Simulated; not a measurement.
A set of 12 reactions (ligand exchange), with CCSD(T)/CBS values in kJ/mol:

```tsv
reaction	ΔE
`C[SiH](O)[SiH2]O` + `[OH][GeH2][OH]` → `C[SiH](O)[O][GeH2][OH]` + `O[SiH3]`	-154.3
`[F][Zr]([F])([F])[SeH]` + `N=C=O` → `O=C=[N][Zr]([F])([F])[F]` + H₂Se	-34.9
`C=C([SiH3])Br` + `B[SiH2]N` → `B[SiH2]N[SiH3]` + `C=CBr`	-48.1
`O[SiH2]C([SiH3])Cl` + `OC[SiH2]Cl` → `[SiH3]OC[SiH2]Cl` + `O[SiH2]CCl`	-86.2
`C[CH]([GaH2])O[SiH2][GeH3]` + H–F → `F[SiH2][GeH3]` + `C[CH](O)[GaH2]`	-32.2
`OBB(O)F` + `O[SiH3]` → `OB(F)O[SiH3]` + `BO`	-154.1
`BCC(N)F` + `C#C[SiH2]O` → `BO[SiH2]C#C` + `CC(N)F`	-136.2
`BCC=O` + `C[SiH](S)Cl` → `BS[SiH](C)Cl` + `CC=O`	-86.6
`O[SiH2][CH2][ZnH]` + `S[SiH2]Cl` → `O[SiH2]S[SiH2]Cl` + `[CH3][ZnH]`	-50.7
`[OH][GeH2][S]S` + H–F → `[OH][GeH2][F]` + `SS`	-12.5
`[SiH3][SiH2][NH][GeH3]` + `CCN[SiH2]Cl` → `CC[N]([GeH3])[SiH2]Cl` + `N[SiH2][SiH3]`	-0.2
`C[CH](C)[Ge][F]` + NH₃ → `[NH2][Ge][F]` + `CCC`	-102.3
```

Gas-phase electronic energies from the program, PBE0-D4/def2-TZVP geometries. CCSD(T)/CBS is the MP2 limit (def2-TZVPP, def2-QZVPP) plus CCSD(T) − MP2 in def2-TZVPP, frozen cores. This one scheme is used for every species. Functionals use def2-TZVPP. B3LYP here is the variant with VWN-RPA as its local correlation; programs differ in this. def2 core potentials past Kr. For Br, Ga, Ge, Se, Zr outer-core shells are correlated without core-valence functions, which leaves a few kJ/mol of doubt a bond. Scalar relativity is left out up to krypton. One conformer a species, not always the lowest. Close contacts that the SMILES don't draw, and that count in the energies: O···Ga 2.40 Å in `C[CH]([GaH2])O[SiH2][GeH3]`; Ga···O 2.32 Å in `C[CH](O)[GaH2]`.

Give the mean, mean absolute and largest difference (level minus CCSD(T)/CBS, kJ/mol) for: PBE-D4, r2SCAN-D4, B3LYP-D4, ωB97X-V, ωB97M-V, PBE, B3LYP, HF/def2-TZVPP, MP2/def2-TZVPP, SCS-MP2/def2-TZVPP, CCSD/def2-TZVPP, SCS-MP2/def2-QZVPP, MP2/CBS(def2), CCSD/CBS(def2). (Estimate.)

The program gave:
| level | mean | mean absolute | largest |
| --- | --- | --- | --- |
| PBE-D4 | 5.0 | 7.8 | 28.0 |
| r2SCAN-D4 | -1.6 | 4.2 | -11.6 |
| B3LYP-D4 | -2.5 | 3.4 | -7.4 |
| ωB97X-V | -1.9 | 4.1 | -14.2 |
| ωB97M-V | -2.0 | 3.3 | -9.6 |
| PBE | 3.7 | 9.5 | 31.2 |
| B3LYP | -4.7 | 8.6 | -20.5 |
| HF/def2-TZVPP | -12.5 | 17.7 | -33.4 |
| MP2/def2-TZVPP | -2.2 | 3.0 | -9.0 |
| SCS-MP2/def2-TZVPP | -4.5 | 4.8 | -10.3 |
| CCSD/def2-TZVPP | -2.7 | 4.4 | -10.6 |
| SCS-MP2/def2-QZVPP | -4.1 | 4.3 | -8.9 |
| MP2/CBS(def2) | -0.9 | 3.1 | -6.2 |
| CCSD/CBS(def2) | -1.4 | 2.6 | -4.9 |

The largest T1 diagnostic in the set is 0.018, for `O=C=[N][Zr]([F])([F])[F]` (customary mark 0.02).

CCSD(T)/CBS is a level of theory with its own doubt, and the functionals carry their triple-zeta basis error, so these figures describe this set and don't rank the functionals.

Wall times of runs on species here (2 to 17 atoms): PBE-D4/def2-TZVPP single point (46 runs), 0.2 to 8.5 s each on 2 to 4 threads, plus one NVIDIA H100 GPU for 3 of the runs; B97M-V/def2-TZVPP single point (38 runs), 0.45 to 19 s each on 2 to 4 threads, plus one NVIDIA H100 GPU for 2 of the runs; CCSD(T)/def2-QZVPP single point (8 runs), 0.75 to 37 s each on 2 threads, plus one NVIDIA H100 GPU for 2 of the runs; PBE0-D4/def2-TZVP vibrational analysis (36 runs), 1.2 s to 4.2 min each on 2 to 4 threads, plus one NVIDIA H100 GPU for 2 of the runs. They ran on various AMD EPYC, Arm Neoverse and Intel Xeon processors (where recorded). Some hosts and some GPUs were shared, and the program was a development build.
